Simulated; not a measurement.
Species: Xe4+. Configuration: [Kr] 4d10 5s2 5p2 (the NIST ground configuration). Calculated with a radial shooting solver on a logarithmic mesh with Libxc functionals: scalar-relativistic Kohn-Sham, LDA (Slater exchange, VWN5 correlation), spin-polarised, spherical densities, point nucleus; open shells are filled with parallel spins first (spin-orbit coupling, left out, can overturn this in heavy ions).

Radial electron density D(r) = 4 pi r^2 rho(r):

```
   r/bohr * D(r) (the largest magnitude, 89.2, reaches the edge; | marks zero)
 0.003256 |        *
 0.004309 |            *
 0.005701 |                  *
 0.007543 |                         *
 0.009981 |                                 *
  0.01321 |                                       *
  0.01747 |                                          *
  0.02312 |                                         *
  0.03059 |                                      *
  0.04015 |                                     *
  0.05312 |                                            *
  0.07029 |                                                     *
    0.093 |                                                      *
   0.1231 |                                            *
   0.1628 |                                       *
   0.2154 |                                              *
    0.285 |                                          *
   0.3771 |                       *
    0.499 |               *
   0.6603 |                 *
   0.8736 |             *
    1.147 |      *
    1.517 |  *
    2.007 | *
    2.656 |*
    3.514 *
     4.65 *
```

D(r) has 4 maxima, at r = 0.0186, 0.0825, 0.235, 0.671 bohr, and minima at 0.0362, 0.155, 0.495 bohr, inside which lie 1.98, 11.16, 29.02 electrons.

The run behind this took 0.21 s (wall time) on one thread (processor not recorded).
